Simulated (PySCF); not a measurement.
In(F)(Cl)2(OH2) (Cl2FH2InO), SMILES O.[Cl][In]([F])[Cl] (of its parts, which are bonded in the computed structure), neutral, multiplicity 1.

Geometry optimised at PBE-D3(BJ)/def2-SVP. The structure was generated by enumeration; whether it is a known compound was not checked. The def2 effective core potentials stand for the cores of In; spin–orbit coupling is left out.

All values below come from PBE-D3(BJ)/def2-SVP in PySCF.

Frequencies are harmonic and unscaled.

Computed vibrational spectrum:
```
mode  ν (cm⁻¹)  IR (km/mol)  moving atoms (share of kinetic energy)
----  --------  -----------  --------------------------------------
1           69          3.7                 O 57 %, Cl 23 %, H 11 %
2           82          7.8                        Cl 77 %, In 18 %
3           88          2.4                Cl 35 %, In 32 %, O 22 %
4          111         14.0                F 65 %, Cl 20 %, In 13 %
5          200         65.5                 F 56 %, O 22 %, In 11 %
6          295          9.2                          O 79 %, In 9 %
7          339         14.2                         Cl 88 %, In 9 %
8          386         46.7                        Cl 67 %, In 31 %
9          395         81.1                                  H 93 %
10         542         73.4                         F 82 %, In 12 %
11         567        150.3                          H 86 %, O 11 %
12         841        186.7                                  H 91 %
13        1565         55.4                                  H 94 %
14        3322        168.4                                  H 95 %
15        3699         98.1                                  H 94 %
```
